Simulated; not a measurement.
A set of 12 reactions (redistribution), with CCSD(T)/CBS values in kJ/mol:

| reaction | ΔE |
| --- | --- |
| `[OH][Al]1[CH2][CH2]1` + `[F][Sn]([F])([F])[I]` → `[I][Al]1[CH2][CH2]1` + `[OH][Sn]([F])([F])[F]` | 61.3 |
| `[AlH2][CH2][SiH2][SeH]` + `OB([SiH3])O[SiH3]` → `[AlH2][B]([SiH3])O[SiH3]` + `OC[SiH2][SeH]` | 345.2 |
| `[F][Y]([F])[Cl]` + `[NH2][V]([NH2])(=[O])[OH]` → `[NH2][Y]([F])[F]` + `[NH2][V](=[O])([OH])[Cl]` | 65.8 |
| `F[Si]1(F)BC1` + `[CH3][GeH2][SeH]` → `F[SiH]1BC1` + `[CH3][GeH]([F])[SeH]` | 75.4 |
| `N=C=C[SiH2][GeH3]` + `C[CH2][Zn][CH3]` → `N=C=C[SiH3]` + `[CH3][Zn][CH2][CH2][GeH3]` | 29.2 |
| `[F][Ga]([F])[O][SiH3]` + `[F][AlH][F]` → `[F][GaH][O][SiH3]` + `[F][Al]([F])[F]` | -113.2 |
| `CC[N](C)[Zr]([OH])([Cl])[Cl]` + `[OH][Al]([Cl])[Cl]` → `[OH][Zr]([OH])([Cl])[Cl]` + `CC[N](C)[Al]([Cl])[Cl]` | -4.7 |
| `F[SiH2][GaH2]` + `CN([SiH3])[SiH2]O` → `CN([SiH2]O)[SiH2]F` + `[SiH3][GaH2]` | -41.8 |
| `BCC(B)O` + `CO[SiH2][GeH3]` → `BO[SiH2][GeH3]` + `BC(O)CC` | -208.9 |
| `OC[B](Cl)[GeH3]` + `C=CB(Cl)Cl` → `Cl[B](Cl)[GeH3]` + `C=CB(Cl)CO` | 2.1 |
| `COB(C)O` + `C[C]1=[CH][GeH2]1` → `CB(C)O` + `CO[C]1=[CH][GeH2]1` | 152.1 |
| `[NH2][GeH2][NH][GeH2][NH2]` + `N[SiH](F)F` → `[NH2][GeH2][F]` + `[NH2][GeH2][NH][SiH](N)F` | 17.1 |

Program: an electronic-structure code. Geometries: PBE0-D4/def2-TZVP. ΔE: electronic, gas phase. CBS: MP2 limit from def2 TZ/QZ plus the TZ coupled-cluster correction, frozen cores. This one scheme is used for every species. Functionals use def2-TZVPP. B3LYP here is the variant with VWN-RPA as its local correlation; programs differ in this. Elements past krypton have def2 core potentials. For Ga, Ge, I, Se, Sn, V, Y, Zr outer-core shells are correlated without core-valence functions, which leaves a few kJ/mol of doubt a bond. Scalar relativity is left out up to krypton. One conformer a species, not always the lowest. Close contacts that the SMILES don't draw, and that count in the energies: Se···Al 2.70 Å in `[AlH2][CH2][SiH2][SeH]`.

Problem. Give the mean, mean absolute and largest difference (level minus CCSD(T)/CBS, kJ/mol) for: PBE-D4, ωB97X-V, ωB97M-V, PBE, r2SCAN, PBE0, B3LYP, MP2/def2-TZVPP, CCSD/def2-TZVPP, HF/def2-QZVPP, MP2/def2-QZVPP, SCS-MP2/def2-QZVPP, MP2/CBS(def2), CCSD/CBS(def2). (An estimate is asked.)

Solution. Computed: 
| level | mean | mean absolute | largest |
| --- | --- | --- | --- |
| PBE-D4 | -3.6 | 7.7 | -18.8 |
| ωB97X-V | -1.7 | 5.0 | 10.3 |
| ωB97M-V | -1.0 | 3.1 | -8.6 |
| PBE | -3.9 | 8.5 | -19.2 |
| r2SCAN | -1.1 | 4.1 | -10.3 |
| PBE0 | -1.7 | 5.7 | 12.8 |
| B3LYP | -1.2 | 6.9 | -14.5 |
| MP2/def2-TZVPP | -1.2 | 7.1 | -28.3 |
| CCSD/def2-TZVPP | 0.1 | 2.0 | 7.5 |
| HF/def2-QZVPP | 3.3 | 8.6 | 27.5 |
| MP2/def2-QZVPP | -0.6 | 5.5 | -23.8 |
| SCS-MP2/def2-QZVPP | -1.1 | 3.9 | -19.3 |
| MP2/CBS(def2) | -0.3 | 5.3 | -20.9 |
| CCSD/CBS(def2) | 1.0 | 1.9 | 4.8 |

The largest T1 diagnostic in the set is 0.033, for `[NH2][V](=[O])([OH])[Cl]` (customary mark 0.02).

CCSD(T)/CBS is a level of theory with its own doubt, and the functionals carry their triple-zeta basis error, so these figures describe this set and don't rank the functionals.

Wall-clock times of runs on species here (4 to 17 atoms): PBE-D4/def2-TZVPP single point (48 runs), 0.35 to 15 s each on 2 to 4 threads, plus one NVIDIA H100 GPU for 7 of the runs; B97M-V/def2-TZVPP single point (35 runs), 0.7 to 24 s each on 2 to 4 threads, plus one NVIDIA H100 GPU for 3 of the runs; wB97M-V/def2-TZVPP single point (48 runs), 0.95 to 28 s each on 2 to 4 threads, plus one NVIDIA H100 GPU for 7 of the runs; CCSD(T)/def2-QZVPP single point (4 runs), 6 to 22 s each on 2 to 4 threads, plus one NVIDIA H100 GPU for 3 of the runs; PBE0-D4/def2-TZVP relaxation (48 runs), 1.9 s to 1.9 min each on 2 to 4 threads, plus one NVIDIA H100 GPU for 9 of the runs; PBE0-D4/def2-TZVP vibrational analysis (33 runs), 21 s to 4.2 min each on 2 to 4 threads, plus one NVIDIA H100 GPU for 4 of the runs. They ran on various AMD EPYC, Arm Neoverse and Intel Xeon processors (where recorded). Some hosts and some GPUs were shared with other jobs. The program was a development build.
